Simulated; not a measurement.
Reaction (ligand exchange at a B–N bond): `BN(B)C` + `[CH2]1[NH][AlH]1` → `B[N]1[CH2][AlH]1` + `BNC`

Calculated with an electronic-structure code (gas phase, PBE0-D4/def2-TZVP geometries, no zero-point term in ΔE). CCSD(T)/CBS adds triple-zeta CCSD(T) − MP2 to the extrapolated MP2 energy (def2 sets, frozen cores). This one scheme is used for every species. DFT in def2-TZVPP.

| species | PBE0 energy (Eh) |
| --- | --- |
| `BN(B)C` | -146.66081 |
| `[CH2]1[NH][AlH]1` | -337.45711 |
| `B[N]1[CH2][AlH]1` | -362.90323 |
| `BNC` | -121.23328 |

(1) Work out ΔE.

(2) What do rigid-rotor, harmonic-oscillator terms from PBE0-D4/def2-TZVP frequencies (298.15 K, 1 bar) make of the CCSD(T)/CBS value? (An estimate is asked.)

Largest T1 diagnostic among the species: 0.015.

Results:

(1) ΔE = (-362.90323) + (-121.23328) − (-146.66081) − (-337.45711) = -0.01859 Eh = -48.8 kJ/mol. CCSD(T)/CBS gives -41.0 kJ/mol.

(2) Computed: ΔZPE = +1.2 kJ/mol, ΔH = -39.9 kJ/mol, ΔS = -6 J/(mol·K), ΔG = -38.2 kJ/mol. Modes under 50 cm⁻¹ make the entropy rough.

From BLYP to BHLYP (50 % exact exchange), in def2-TZVPP and without D4, ΔE moves by +7.0 kJ/mol. At CCSD(T), def2-SVP lies −8.5 kJ/mol from the extrapolated value and def2-TZVPP −2.4 kJ/mol.

Wall-clock times of runs on species here (7 to 11 atoms): CCSD(T)/def2-SVP single point (4 runs), 0.6 to 2.6 s each; PBE0-D4/def2-TZVP vibrational analysis (4 runs), 28 s to 1.9 min each. They ran on 2 to 4 threads of AMD EPYC 7R13 or Arm Neoverse V2. The hosts were shared, so the times are rough. The program was a development build.
